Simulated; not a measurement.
All-electron atom: Tm48+ in [Ar] 3d2.5 4s0.5 (fractional occupations, a model configuration).

All-electron calculation, scalar-relativistic Kohn-Sham, exchange-only PBE, spin-polarised, spherical densities, point nucleus; open shells are filled with parallel spins first (spin-orbit coupling, left out, can overturn this in heavy ions). Program: a radial shooting solver on a logarithmic mesh with Libxc functionals.

Energy parts (hartree):
part                   energy
total             -11504.0866
kinetic            12668.9310
electron-nucleus  -25638.3831
Hartree             1640.6859
exchange            -175.3203

Orbitals (lengths in bohr, moments of r in powers of bohr; r(max) is where P^2 peaks; r(90%) holds 90 % of the orbital's charge):
1s up: occ. 1; eigenvalue (hartree) -2290.697; <1/r> 79.11; r(max) 0.01261; r(90%) 0.0363; <r> 0.02001
1s down: occ. 1; eigenvalue (hartree) -2290.669; <1/r> 79.11; r(max) 0.01261; r(90%) 0.0363; <r> 0.02001
2s up: occ. 1; eigenvalue (hartree) -476.9710; <1/r> 18.55; r(max) 0.07168; r(90%) 0.130; <r> 0.08432
2s down: occ. 1; eigenvalue (hartree) -476.4735; <1/r> 18.57; r(max) 0.07164; r(90%) 0.130; <r> 0.08426
2p up: occ. 3; eigenvalue (hartree) -434.4596; <1/r> 17.06; r(max) 0.05835; r(90%) 0.122; <r> 0.07483
2p down: occ. 3; eigenvalue (hartree) -434.0692; <1/r> 17.08; r(max) 0.05832; r(90%) 0.122; <r> 0.07477
3s up: occ. 1; eigenvalue (hartree) -178.5055; <1/r> 7.302; r(max) 0.1960; r(90%) 0.303; <r> 0.2084
3s down: occ. 1; eigenvalue (hartree) -177.9374; <1/r> 7.285; r(max) 0.1961; r(90%) 0.304; <r> 0.2086
3p up: occ. 3; eigenvalue (hartree) -165.6858; <1/r> 6.853; r(max) 0.1913; r(90%) 0.304; <r> 0.2049
3p down: occ. 3; eigenvalue (hartree) -165.1015; <1/r> 6.837; r(max) 0.1915; r(90%) 0.304; <r> 0.2052
3d up: occ. 2.5; eigenvalue (hartree) -152.3020; <1/r> 6.510; r(max) 0.1529; r(90%) 0.278; <r> 0.1818
3d down: occ. 0; eigenvalue (hartree) -151.5689; <1/r> 6.500; r(max) 0.1531; r(90%) 0.278; <r> 0.1821
4s up: occ. 0.5; eigenvalue (hartree) -91.58915; <1/r> 3.756; r(max) 0.3994; r(90%) 0.562; <r> 0.3990
4s down: occ. 0; eigenvalue (hartree) -91.24801; <1/r> 3.755; r(max) 0.3998; r(90%) 0.562; <r> 0.3990

The highest occupied level is 4s up at -2492.3 eV. The configuration is held as typed, so some empty levels lie below it. The density falls to 0.001 e/bohr^3 at r = 0.85 bohr.

The calculation behind this took 0.18 s of wall time on one thread of Arm Neoverse N1. The host was shared with other jobs, which can slow a run.
